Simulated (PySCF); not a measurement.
**A series of derivatives of C1C[SiH2]CCO1**

Parent skeleton `[CH2:1]1[CH2:2][SiH2:3][CH2:4][CH2:5][O:6]1`; one hydrogen on atom 2 is replaced by X. Hydrogens on one atom are averaged.

PySCF 2.14.0 with density-fitted response routines calculation with geometry from GFN2-xTB and PBE0/pcSseg-1 with gauge-including orbitals; single conformer, relativity neglected, isolated molecule, rapidly exchanging positions averaged.

Scale: ¹³C (186.93 ppm) and ²⁹Si (349.16 ppm) and ¹H (31.72 ppm) vs TMS; ¹⁷O (336.08 ppm) against H2O (reference shieldings calculated alike).

Parent (X = H): C1 71.8, C2 11.0, Si3 -54.2, C4 11.0, C5 71.8, O6 54.7, H(C1) 4.00, H(C2) 0.81, H(Si3) 4.21 ppm. Effects are Δδ = δ(X) − δ(H), positive for deshielding.

(1) Give Δδ (ppm) for X = COCH3, CH2SiH3, CHO, OSiH3, CH=NMe.

(2) Which position responds most, and to which substituents?

Answers

(1) 
```tsv
X	SMILES	C1	C2	Si3	C4	C5	O6	H(C1)	H(C2)	H(Si3)
COCH3	CC(=O)[C@@H]1COCC[SiH2]1	+0.6	+33.2	+13.0	+0.2	-1.3	-13.1	+0.17	+1.86	+0.04
CH2SiH3	[SiH3]C[C@@H]1COCC[SiH2]1	+10.2	+10.9	+9.0	+0.4	+0.2	+7.4	-0.27	+0.23	-0.07
CHO	O=C[C@H]1COCC[SiH2]1	-1.1	+31.0	+12.1	-0.1	+0.0	-9.8	+0.27	+1.07	+0.11
OSiH3	[SiH3]O[C@H]1COCC[SiH2]1	+6.2	+52.0	+3.6	+1.6	-0.4	-1.5	-0.08	+2.66	+0.05
CH=NMe	C/N=C/[C@@H]1COCC[SiH2]1	+2.4	+25.3	+1.0	+0.2	-0.6	-7.7	+0.03	+1.82	-0.18
```

(2) C2: from +10.9 ppm with CH2SiH3 to +52.0 ppm with OSiH3.

Unscaled 17O shifts of doubly bonded oxygen tend to come out too high, by tens of ppm or more. Experimental scales use liquid or dissolved standards, which lie at an offset from isolated H2O (liquid H2O: subtract about 36 ppm).

Cost: 6 timed runs behind this (PBE0/pcSseg-1 NMR shielding; inputs of 16 to 22 atoms) took 17 s to 2.9 min of wall time each (median 2 min), on one thread of Intel Xeon at 2.5 GHz (where recorded). Some hosts were shared with other jobs.
